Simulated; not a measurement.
All-electron atom: At19+ in [Kr] 4d10 4f14 5s2 5p4.

All-electron calculation, scalar-relativistic Kohn-Sham, PBEsol, spin-polarised, spherical densities, finite nucleus; open shells are filled with parallel spins first (spin-orbit coupling, left out, can overturn this in heavy ions); Fermi nuclear charge, rms radius 5.5391 fm. Program: a radial shooting solver on a logarithmic mesh with Libxc functionals.

Energy parts (eV):
| part | energy |
|---|---|
| total | -618362.46 |
| kinetic | 706350.56 |
| electron-nucleus | -1520877.67 |
| Hartree | 206751.23 |
| exchange-correlation | -10586.58 |

Orbitals (lengths in bohr, moments of r in powers of bohr; r(max) is where P^2 peaks; r(90%) holds 90 % of the orbital's charge):
| orbital | occ. | eigenvalue (eV) | r(max) | r(90%) |
|---|---|---|---|---|
| 1s up | 1 | -96261.84 | 0.009306 | 0.0281 |
| 1s down | 1 | -96261.35 | 0.009306 | 0.0281 |
| 2s up | 1 | -17808.11 | 0.05434 | 0.100 |
| 2s down | 1 | -17807.84 | 0.05434 | 0.100 |
| 2p up | 3 | -15219.89 | 0.04556 | 0.0961 |
| 2p down | 3 | -15219.49 | 0.04556 | 0.0961 |
| 3s up | 1 | -4663.838 | 0.1533 | 0.243 |
| 3s down | 1 | -4663.526 | 0.1533 | 0.243 |
| 3p up | 3 | -3928.919 | 0.1541 | 0.252 |
| 3p down | 3 | -3928.570 | 0.1541 | 0.252 |
| 3d up | 5 | -3212.708 | 0.1256 | 0.236 |
| 3d down | 5 | -3212.369 | 0.1256 | 0.236 |
| 4s up | 1 | -1413.889 | 0.3429 | 0.518 |
| 4s down | 1 | -1413.339 | 0.3429 | 0.518 |
| 4p up | 3 | -1172.006 | 0.3627 | 0.559 |
| 4p down | 3 | -1171.407 | 0.3627 | 0.558 |
| 4d up | 5 | -902.4970 | 0.3669 | 0.597 |
| 4d down | 5 | -901.7909 | 0.3669 | 0.596 |
| 4f up | 7 | -607.3572 | 0.3242 | 0.635 |
| 4f down | 7 | -606.5096 | 0.3241 | 0.632 |
| 5s up | 1 | -573.0193 | 0.7139 | 1.03 |
| 5s down | 1 | -569.3451 | 0.7123 | 1.03 |
| 5p up | 3 | -493.3804 | 0.7780 | 1.13 |
| 5p down | 1 | -489.4748 | 0.7767 | 1.13 |

The highest occupied level is 5p down at -489.47 eV. The spin density at the nucleus is -30.94 e/bohr^3 (1s -10.94, 2s 2.92, 3s 3.54, 4s 0.91, 5s -27.37). Spin moment in Bohr magnetons: 2. The electron density at the nucleus is 3.802e+06 e/bohr^3 (large components only). For comparison, the ionisation energy in NIST's Atomic Spectra Database is 510 eV (theoretical). In exact Kohn-Sham theory the highest level is minus the ionisation energy, but local and semilocal functionals leave it too shallow, through self-interaction and a potential that decays too fast; potentials with the right tail come closer.

Run time: the calculation behind this needed 0.31 s on one thread (processor not recorded).
